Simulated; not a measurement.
Reactions of `C[O][In]([F])[Cl]`.

Program: an electronic-structure code. Geometries: PBE0-D4/def2-TZVP. ΔE: electronic, gas phase. CCSD(T)/CBS is the MP2 limit (def2-TZVPP, def2-QZVPP) plus CCSD(T) − MP2 in def2-TZVPP, frozen cores. This one scheme is used for every species. DFT in def2-TZVPP. def2 core potentials past Kr. For Ge, In, Mg outer-core shells are correlated without core-valence functions, which leaves a few kJ/mol of doubt a bond. Scalar relativity is left out up to krypton. Each species was taken in one conformer, which may not be the lowest.

| reaction | HF/CBS(def2) (kJ/mol) | ωB97M-V (kJ/mol) | ωB97X-V (kJ/mol) | CCSD(T)/CBS(def2) (kJ/mol) |
| --- | --- | --- | --- | --- |
| `C[O][In]([F])[Cl]` + CH₄ → `C[O][In]([CH3])[F]` + HCl | 134 | 107 | 110 | 105 |
| `C[O][In]([F])[Cl]` + `[SiH3]N[SiH3]` → `[F][In]([Cl])[N]([SiH3])[SiH3]` + CH₃OH | -1 | -9 | -7 | -16 |
| `C[O][In]([F])[Cl]` + `CC(C)(C)[O][Ge][F]` → `CC(C)(C)[O][In]([F])[Cl]` + `C[O][Ge][F]` | -5 | -12 | -11 | -15 |
| `C[O][In]([F])[Cl]` + `CB(N)Cl` → `C[O][In]([NH2])[F]` + `CB(Cl)Cl` | 164 | 140 | 139 | 135 |
| `C[O][In]([F])[Cl]` + `[MgH][N]([SiH3])[SiH3]` → `[F][In]([Cl])[N]([SiH3])[SiH3]` + `C[O][MgH]` | -35 | -34 | -34 | -36 |

Largest T1 diagnostic: 0.016, for `C[O][In]([NH2])[F]`.

Wall times of runs on species here: PBE0-D4/def2-TZVP vibrational analysis (14 runs), 1.5 s to 2.9 min each. They ran on 2 to 4 threads of various AMD EPYC and Arm Neoverse processors (where recorded), plus one NVIDIA H100 GPU for 3 of the runs. Some shared hosts and GPUs; development build.
